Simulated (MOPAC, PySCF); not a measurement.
Stepwise substitution at one centre (C SiH3-C2H5). Isolated molecules, 0 K electronic values unless said otherwise. One relaxed conformer stands for each flexible species; it need not be the lowest. Strings in code marks are SMILES.

Quantity: redistribution energy (mixed species minus the weighted end members), in kcal/mol. Semi-empirical values (MOPAC) are differences of heats of formation.

Level 1: PBE-D3(BJ)/def2-TZVP // PBE0-D3(BJ)/def2-SVP (PySCF)
Level 2: HF/6-31G* // PBE0-D3(BJ)/def2-SVP (PySCF)
Level 3: AM1 // PBE0-D3(BJ)/def2-SVP (MOPAC)
Level 4: PM7 // PBE0-D3(BJ)/def2-SVP (MOPAC)

```json
[
 {"species": "1 of 4 SiH3 replaced by C2H5: `CCC([SiH3])([SiH3])[SiH3]` (C–C–C–Si torsion 62°)", "level 1": "6.20", "level 2": "7.94", "level 3": "6.93", "level 4": "11.4"},
 {"species": "2 of 4 SiH3 replaced by C2H5: `CCC([SiH3])([SiH3])CC` (C–C–C–Si torsion 56°, Si–C–C–C torsion 58°)", "level 1": "8.33", "level 2": "10.5", "level 3": "9.35", "level 4": "15.4"},
 {"species": "3 of 4 SiH3 replaced by C2H5: `C([SiH3])(CC)(CC)CC`", "level 1": "5.94", "level 2": "7.72", "level 3": "8.63", "level 4": "11.9"}
]
```
